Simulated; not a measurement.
All-electron atom: Ac II in [Rn] 7s2. All-electron calculation, Dirac Kohn-Sham, LDA (Slater exchange, Perdew-Wang correlation), spin-unpolarised, spherical densities, finite nucleus; Fermi nuclear charge, rms radius 5.6697 fm. Program: a radial shooting solver on a logarithmic mesh with Libxc functionals.

Normalised radial functions P(r) = r R(r) (large component), r in bohr:

| r | 6s1/2 | 6p1/2 | 7s1/2 |
|---|---|---|---|
| 0.002013 | 0.0876 | 0.0167 | 0.0336 |
| 0.00275 | 0.1018 | 0.0231 | 0.0391 |
| 0.003787 | 0.1143 | 0.0324 | 0.0439 |
| 0.005215 | 0.1209 | 0.0459 | 0.0464 |
| 0.007124 | 0.1160 | 0.0641 | 0.0445 |
| 0.009811 | 0.0922 | 0.0888 | 0.0354 |
| 0.01351 | 0.0427 | 0.1185 | 0.0164 |
| 0.01846 | -0.0313 | 0.1468 | -0.0120 |
| 0.02542 | -0.1189 | 0.1617 | -0.0457 |
| 0.03473 | -0.1784 | 0.1406 | -0.0685 |
| 0.04782 | -0.1546 | 0.0589 | -0.0593 |
| 0.06586 | -0.0087 | -0.0807 | -0.0032 |
| 0.08997 | 0.1876 | -0.2055 | 0.0721 |
| 0.1239 | 0.2470 | -0.1897 | 0.0946 |
| 0.1706 | 0.0067 | 0.0402 | 0.0018 |
| 0.2331 | -0.3170 | 0.2901 | -0.1220 |
| 0.321 | -0.2509 | 0.2175 | -0.0937 |
| 0.4421 | 0.2680 | -0.2157 | 0.1069 |
| 0.6039 | 0.5237 | -0.4750 | 0.1940 |
| 0.8317 | 0.0154 | -0.1216 | -0.0224 |
| 1.145 | -0.7423 | 0.5569 | -0.2891 |
| 1.565 | -0.9433 | 0.8857 | -0.2177 |
| 2.155 | -0.5915 | 0.6920 | 0.1875 |
| 2.968 | -0.2016 | 0.3134 | 0.5452 |
| 4.054 | -0.0371 | 0.0839 | 0.5687 |
| 5.583 | -0.0028 | 0.0109 | 0.3295 |
| 7.689 | -0.0001 | 0.0006 | 0.1011 |
| 10.5 | 0.0000 | 0.0000 | 0.0152 |

6s1/2: eigenvalue -47.611 eV, 5 radial nodes at r = 0.0164, 0.0668, 0.172, 0.380, 0.837 bohr, <r> = 1.60 bohr, 90 % of the charge inside 2.27 bohr. 6p1/2: eigenvalue -32.288 eV, 4 radial nodes at r = 0.0554, 0.163, 0.383, 0.882 bohr, <r> = 1.80 bohr, 90 % of the charge inside 2.58 bohr. 7s1/2: eigenvalue -9.451 eV, 6 radial nodes at r = 0.0163, 0.0667, 0.171, 0.378, 0.813, 1.89 bohr, <r> = 3.91 bohr, 90 % of the charge inside 5.58 bohr.

Cost: the calculation behind this took 0.14 s of wall time on one thread (processor not recorded).
